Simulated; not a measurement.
```yaml
crystal:
  periodic: [false, false, false]
  atoms:
    - {symbol: C, position_ang: [-1.160232, 0.506860, 1.051048]}
    - {symbol: C, position_ang: [-0.245652, 0.980013, -0.071013]}
    - {symbol: Ga, position_ang: [0.903871, -0.426907, -0.808577]}
    - {symbol: S, position_ang: [0.890962, -2.504636, -0.090056]}
    - {symbol: Br, position_ang: [2.380967, 0.011385, -2.518976]}
    - {symbol: H, position_ang: [-1.836222, -0.284071, 0.717630]}
    - {symbol: H, position_ang: [-0.593526, 0.111405, 1.897319]}
    - {symbol: H, position_ang: [-1.778938, 1.326068, 1.428095]}
    - {symbol: H, position_ang: [-0.816613, 1.390736, -0.909304]}
    - {symbol: H, position_ang: [0.417088, 1.784425, 0.262312]}
    - {symbol: H, position_ang: [1.838284, -2.895289, -0.958479]}
basis:
  gaussian: {orbitals: aug-pcseg-2, final_grid: {core_spheres: 8, valence_spheres: 7, degree: 23}}
magnetization: {spin_polarized: true, initial_magnetization: 2}
hamiltonian: {xc: {name: LC-wPBE}}
output: {forces: true}
```

```sh
$ dft run in.yaml --threads 4 --pin off --events-out ev --progress --plain --max-ram 10444MiB
```

Output, abridged:

```
Functional definition: LC-wPBE
1972 factors; their error is unknown
970 factors; integrals over basis functions are off by at most 3.5e-5 eV
mean field evaluation 1: about -135403.8818 eV, gradient 4.0e1 eV
mean field evaluation 2: about -135406.1880 eV, gradient 3.5e1 eV
mean field evaluation 4: about -135411.9044 eV, gradient 1.7e0 eV
mean field evaluation 8: about -135412.0444 eV, gradient 3.8e-1 eV
mean field evaluation 16: about -135411.9991 eV, gradient 5.1e-2 eV
mean field evaluation 32: about -135412.5260 eV, gradient 9.4e-3 eV
mean field -135412.52603283 eV, -4976.3185457997 hartree, gradient 1.2e-6 eV, S^2 2.017369; 6 other end points of the search recorded, 0 dependent functions left out
reference -135412.52603284 eV, -4976.3185458001 hartree; 51, 49 occupied and 347, 349 virtual orbitals, 1972 factors
Total energy: -135412.52603284 eV, -4976.3185458001 hartree
Atom 0 at    -1.160232     0.506860     1.051048 Å, force    -0.024363     0.114991    -0.013826 eV/Å
Atom 1 at    -0.245652     0.980013    -0.071013 Å, force     0.013390    -0.035802    -0.002932 eV/Å
Atom 2 at     0.903871    -0.426907    -0.808577 Å, force    -0.131626     2.594858    -0.735323 eV/Å
Atom 3 at     0.890962    -2.504636    -0.090056 Å, force     0.103587    -2.028384     0.575977 eV/Å
Atom 4 at     2.380967     0.011385    -2.518976 Å, force     0.106711    -0.336596    -0.000429 eV/Å
Atom 5 at    -1.836222    -0.284071     0.717630 Å, force     0.004813     0.054588    -0.024277 eV/Å
Atom 6 at    -0.593526     0.111405     1.897319 Å, force     0.005347     0.055306    -0.022785 eV/Å
Atom 7 at    -1.778938     1.326068     1.428095 Å, force     0.025260    -0.078824     0.000564 eV/Å
Atom 8 at    -0.816613     1.390736    -0.909304 Å, force    -0.024808    -0.106847     0.159877 eV/Å
Atom 9 at     0.417088     1.784425     0.262312 Å, force    -0.118047    -0.136187     0.071762 eV/Å
Atom 10 at     1.838284    -2.895289    -0.958479 Å, force     0.039734    -0.097103    -0.008608 eV/Å
Dipole moment:    -0.242058    -0.842138     0.540935 e Å
```

Hardware: 4 threads of an Arm Neoverse V1 on a shared host. Wall time 2.1 min, peak host memory 3.8 GiB.
